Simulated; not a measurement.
CH₃₀Ge₁₉, a nanocrystal cut from the lattice of germanium (1 of the caps CH3), relaxed as a singlet with RKS r2SCAN-D4/def2-SVP, starting from the GFN2-xTB geometry. Force threshold 0.03 eV/Å.

Single mean-field runs in def2-SVP are fitted with def2-universal-jkfit.

Start:

Cartesian coordinates in Å:
```
Ge -1.579 3.828 0.461
Ge 2.029 3.437 -1.181
Ge -3.159 0.768 2.599
Ge 0.363 0.306 0.716
Ge -1.139 -2.642 3.014
Ge -2.715 -1.706 -0.644
Ge 2.532 -3.022 1.337
Ge -1.130 1.342 -2.761
Ge 0.933 -2.100 -2.327
Ge 4.096 -0.022 -0.768
Ge -3.508 2.913 1.568
Ge -0.091 2.300 -0.737
Ge 3.916 2.112 -1.860
Ge -3.157 0.158 -2.136
Ge -1.732 -0.856 1.454
Ge 2.043 -1.261 -0.289
Ge 0.687 -4.097 2.443
Ge -1.139 -3.213 -1.716
Ge 0.415 -0.227 -3.786
C 1.209 1.021 2.377
H -1.994 4.981 -0.440
H -0.735 4.556 1.498
H 2.404 4.182 0.094
H 1.824 4.597 -2.144
H -2.549 0.997 3.976
H -4.491 0.139 2.976
H 2.142 1.532 2.144
H 0.544 1.729 2.868
H 1.428 0.216 3.075
H -0.831 -1.988 4.353
H -2.369 -3.462 3.369
H -4.029 -2.460 -0.392
H 3.431 -2.403 2.397
H 3.464 -4.064 0.737
H -1.485 2.431 -3.784
H 1.819 -3.093 -3.093
H 4.813 0.176 0.560
H 5.087 -0.906 -1.508
H -4.060 3.902 2.578
H -4.647 2.805 0.574
H 5.204 2.902 -1.695
H 3.857 1.897 -3.359
H -4.120 1.128 -1.463
H -3.958 -0.271 -3.353
H 0.171 -5.222 1.570
H 1.170 -4.841 3.676
H -0.831 -4.372 -0.778
H -1.764 -3.935 -2.898
H 1.703 0.500 -4.153
H -0.072 -0.689 -5.149
```

```
step    energy (eV)  largest force component (eV/Å)  SCF passes
   1  -1075246.4560                           0.724          19
   2  -1075246.8665                           0.425          25
   3  -1075247.0142                           0.054          20
   4  -1075247.0234                           0.013          18
   5  -1075247.0287                           0.039          19
   6  -1075247.0304                           0.028          19
   7  -1075247.0316                           0.028          19
```

Force components are those of the run's own axes.

End:

```xyz
50

Ge   -1.5207    3.8022    0.4988
Ge    2.0089    3.4248   -1.1220
Ge   -3.0978    0.7579    2.6175
Ge    0.4478    0.3785    0.8818
Ge   -1.1096   -2.5745    3.0263
Ge   -2.6479   -1.6505   -0.5786
Ge    2.5358   -2.9607    1.3516
Ge   -1.0780    1.3482   -2.6628
Ge    0.9446   -2.0467   -2.2333
Ge    4.0655   -0.0155   -0.7000
Ge   -3.5451    2.8179    1.4113
Ge   -0.0535    2.2210   -0.6358
Ge    3.8016    2.0303   -1.9824
Ge   -3.1281    0.1402   -2.1548
Ge   -1.6183   -0.7868    1.4497
Ge    1.9784   -1.1750   -0.2104
Ge    0.6107   -4.1168    2.2768
Ge   -1.1498   -3.1806   -1.7341
Ge    0.3855   -0.2476   -3.7732
C     1.2826    1.0841    2.5262
H    -1.8840    4.9590   -0.4555
H    -0.7163    4.4123    1.6679
H     2.4895    4.0614    0.2006
H     1.7245    4.5793   -2.1054
H    -2.4146    1.1234    3.9536
H    -4.4263    0.0536    2.9637
H     2.2165    1.6133    2.2806
H     0.5985    1.7863    3.0275
H     1.5139    0.2594    3.2183
H    -0.6182   -1.9065    4.3295
H    -2.3971   -3.3518    3.3715
H    -3.9584   -2.3846   -0.2108
H     3.3164   -2.3189    2.5196
H     3.4817   -3.9749    0.6752
H    -1.3900    2.5215   -3.6207
H     1.9193   -3.0329   -2.9180
H     4.7128    0.3488    0.6543
H     5.0376   -0.9682   -1.4268
H    -4.1995    3.8303    2.3774
H    -4.5493    2.5467    0.2764
H     5.1241    2.8269   -1.9273
H     3.5294    1.6880   -3.4584
H    -4.2178    1.0868   -1.6148
H    -3.6596   -0.4909   -3.4610
H     0.0263   -5.0765    1.2244
H     1.0715   -4.9713    3.4785
H    -0.9125   -4.4618   -0.9112
H    -1.8090   -3.5950   -3.0685
H     1.6533    0.4378   -4.3190
H    -0.3757   -0.8516   -4.9743
```

By distances, no bond broke or formed. The bond that changes most is Ge4–Ge12, from 2.51 to 2.44 Å (atoms count from 1).

The force fell under the threshold at step 4, but the optimiser went on and released 0.008 eV more. No frequencies were taken in this run, so the end may be a saddle point.

Run time 42 s (11 threads of AMD EPYC 7R13 on a shared host and a whole NVIDIA H100 80GB HBM3).
